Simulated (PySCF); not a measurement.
C$_{4}$H$_{9}$B, singlet, at a GFN2-xTB geometry.

Here is a job for PySCF.
```python
from pyscf import gto, scf, dft
from pyscf.prop import polarizability

mol = gto.M(
    atom='''
B    -0.345348    0.924905    0.795651
C     0.428385   -0.348160    0.270075
C    -0.419159   -1.363066   -0.425648
C    -0.274801   -1.720019   -1.688518
H     0.852360   -0.816359    1.168153
H     1.278846   -0.083668   -0.362327
H    -1.209825   -1.797458    0.172885
H     0.500557   -1.301900   -2.310504
H    -0.920675   -2.442598   -2.157998
H    -1.496961    0.868066    1.010392
C     0.422252    2.271379    1.047400
H     0.144338    2.735884    1.992055
H     0.132061    2.984791    0.274550
H     1.505981    2.187918    1.014686
''',
    basis='6-31g',
    charge=0,
    spin=0,
    verbose=3,
)

mf = dft.RKS(mol)
mf.xc = 'pbe0'
mf.kernel()
alpha = mf.Polarizability().polarizability()[2, 2]
print('alpha_zz =', alpha)
```

**Question.** What does this run give for the Mulliken (on the basis functions themselves) charges in atom order, number of basis functions, total energy, HOMO energy?

**Answer.** 
The Mulliken (on the basis functions themselves) charges in atom order comes out as B1 0.46, C2 -0.59, C3 -0.08, C4 -0.37, H5 0.19, H6 0.17, H7 0.16, H8 0.15, H9 0.15, H10 -0.03, C11 -0.74, H12 0.18, H13 0.19, H14 0.17 and the number of basis functions comes out as 63. The total energy comes out as -182.3819 Eh and the HOMO energy is -6.83 eV.
